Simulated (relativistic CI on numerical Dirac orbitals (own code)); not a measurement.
Computed by Dirac-Coulomb-Breit CI, separate exchange-only KLI orbitals for each configuration, model QED (radiative potential, 1s self-energy scaled to tabulated hydrogen-like ionisation energies), unscaled Slater integrals (own radial code, finite nucleus).

The strongest absorption lines from the ground level of an ion, among the configurations computed and to levels below about 1920 eV (vacuum wavelength in nm, gf): 1.1401 (0.41), 1.1564 (0.88), 1.1655 (1.5), 1.1776 (1.4), 1.2608 (0.11), 1.2890 (0.36), 2.5685 (0.77), 2.6910 (0.2).

(1) Which ion is it?
A. Hg64+
B. Cf82+
C. Rn70+
D. Rn68+

## Answers

(1) C. Rn70+ has 16 electrons and the ground level 3s2 3p4 3P_2; the strongest line goes to 3s2 3p3 3d 3D°_2. The pattern of lines fixes the number of electrons, and along that sequence the line energies rise steadily with the charge (about as its square where n changes within one kind of shell, about linearly where n is kept but much faster in heavy ions where fine structure, which grows about as Z⁴, sets the gap, and irregularly where shells cross), which fixes Z. Configurations outside the model, such as inner-shell arrays, can give stronger lines. At this charge energies of transitions that change n are usually good to better than 1 %, and those within a shell (Δn = 0) to a few per cent.

LS names give the leading component of a level, which can be under half, so a name can repeat, a term be missing and a line seem to break the LS rules.

Time and hardware: the run behind this took 2.3 s of wall time on one thread of Intel Xeon Platinum 8375C (Ice Lake). The host was shared, so the time is rough.
